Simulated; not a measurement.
All-electron atom: Ca3+ in [Ne] 3s2 3p5.

Calculated with a radial shooting solver on a logarithmic mesh with Libxc functionals: Dirac Kohn-Sham, exchange-only B88, spin-unpolarised, spherical densities, finite nucleus; open shells fill j = l - 1/2 first; Fermi nuclear charge, rms radius 3.4776 fm.

Energy parts (hartree):
total: -677.27642
kinetic: 683.30708
electron-nucleus: -1589.57923
Hartree: 263.53633
exchange: -34.54059

Orbitals (lengths in bohr, moments of r in powers of bohr):
| orbital | occ. | eigenvalue (hartree) | <1/r> | <r> |
|---|---|---|---|---|
| 1s1/2 | 2 | -146.4838 | 19.74 | 0.07684 |
| 2s1/2 | 2 | -16.48541 | 4.057 | 0.3641 |
| 2p1/2 | 2 | -13.66116 | 3.984 | 0.3257 |
| 2p3/2 | 4 | -13.52515 | 3.942 | 0.3282 |
| 3s1/2 | 2 | -2.86699 | 1.246 | 1.125 |
| 3p1/2 | 2 | -2.15722 | 1.135 | 1.204 |
| 3p3/2 | 3 | -2.14152 | 1.127 | 1.210 |

The highest occupied level is 3p3/2 at -58.274 eV. Summed over all electrons, <r^2> = 12.55 bohr^2, which gives a Langevin (diamagnetic) susceptibility term of -9.94 x 10^-6 cm^3/mol. The electron density at the nucleus is 6168 e/bohr^3. For comparison, the ionisation energy in NIST's Atomic Spectra Database is 67.273 eV (semi-empirical). In exact Kohn-Sham theory the highest level is minus the ionisation energy, but local and semilocal functionals leave it too shallow, through self-interaction and a potential that decays too fast; potentials with the right tail come closer. The density falls to 0.001 e/bohr^3 at r = 2.82 bohr.

Beside tabulated values, note that spin-unpolarised runs miss the spin-polarisation part of the exchange energy of open shells.

The run behind this took 0.09 s on one thread (processor not recorded).
